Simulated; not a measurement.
Cost and result for the atomization energy of C2H3BClNO2, SMILES `BOC(Cl)OC#N` (10 atoms, 9 bonds).

```xyz
10

B     0.636    1.948    0.309
O     0.786    0.792   -0.392
C     0.233   -0.374    0.039
Cl    1.487   -1.558    0.420
O    -0.556   -0.833   -1.056
C    -1.321   -1.839   -0.803
N    -2.029   -2.728   -0.613
H     1.163    2.911   -0.149
H    -0.002    1.938    1.322
H    -0.397   -0.257    0.923
```

Charge 0, multiplicity 1. The geometry is a stationary point of PBE0-D4/def2-TZVP. It is one conformer, not always the lowest. Program: an electronic-structure code. All runs use 4 threads of an Arm Neoverse V2 on a shared host. Times are those of one run each, without the atoms' runs, and a repeat can differ threefold. Electronic energies, without spin–orbit coupling; frozen cores. CCSD(T)/CBS adds CCSD(T) − MP2 in def2-TZVPP to the MP2 limit, and its time is that of the two runs behind it. T1 = 0.014. B3LYP takes the VWN-RPA correlation (the form of Gaussian; ORCA's B3LYP/G).

CCSD(T)/CBS is a level of theory with its own doubt, some kJ/mol a heavy atom from the limit and from the frozen cores, so smaller differences don't rank the functionals.

```csv
level,functions,wall time
PBE-D4/def2-TZVPP (with forces),270,3 s
PBE0-D4/def2-TZVPP,270,3.9 s
BHLYP-D4/def2-TZVPP,270,4.2 s
r2SCAN-D4/def2-TZVPP (with forces),270,6 s
B3LYP-D4/def2-TZVPP (with forces),270,6.5 s
r2SCANh-D4/def2-TZVPP,270,7 s
B2PLYP/def2-TZVPP,270,7.5 s
CCSD(T)/def2-SVP,117,11 s
B97M-V/def2-TZVPP,270,12 s
ωB97M-V/def2-TZVPP (with forces),270,14 s
MP2/def2-QZVPP,502,30 s
CCSD(T)/def2-TZVPP,270,5.7 min
CCSD(T)/CBS(def2),–,6.2 min
```

(1) What atomization energy does each give, and how far from CCSD(T)/CBS? (Estimate.)

Answers

(1) The calculation gave: 
```
                             level  atomization (kcal/mol)  difference from CCSD(T)/CBS  per bond
   PBE-D4/def2-TZVPP (with forces)                  1024.9                         50.9       5.7
                PBE0-D4/def2-TZVPP                   986.1                         12.1       1.3
               BHLYP-D4/def2-TZVPP                   927.1                        -46.9      -5.2
r2SCAN-D4/def2-TZVPP (with forces)                   983.7                          9.7       1.1
 B3LYP-D4/def2-TZVPP (with forces)                   978.5                          4.5       0.5
             r2SCANh-D4/def2-TZVPP                   971.1                         -2.9      -0.3
                 B2PLYP/def2-TZVPP                   970.5                         -3.5      -0.4
                  CCSD(T)/def2-SVP                   921.7                        -52.3      -5.8
                 B97M-V/def2-TZVPP                   979.8                          5.8       0.6
  ωB97M-V/def2-TZVPP (with forces)                   984.5                         10.5       1.2
                    MP2/def2-QZVPP                  1003.5                         29.5       3.3
                CCSD(T)/def2-TZVPP                   944.2                        -29.8      -3.3
                 CCSD(T)/CBS(def2)                   974.0                          0.0       0.0
```

From r2SCAN to r2SCAN0 (25 % exact exchange), in def2-TZVPP and without D4, the atomization energy moves by −31.1 kcal/mol: exact exchange takes away binding that semilocal exchange gives to molecules. At CCSD(T), def2-SVP lies −52.3 kcal/mol from the extrapolated value and def2-TZVPP −29.8 kcal/mol: correlation converges slowly with the basis, and small sets miss more of it in the bonded molecule than in its fragments. The D4 term adds +8.7 kcal/mol with B3LYP and +4.6 kcal/mol with PBE0; it sums over pairs of atoms, weighted by their polarisabilities, and B3LYP, whose exchange is more repulsive, gets the larger term.
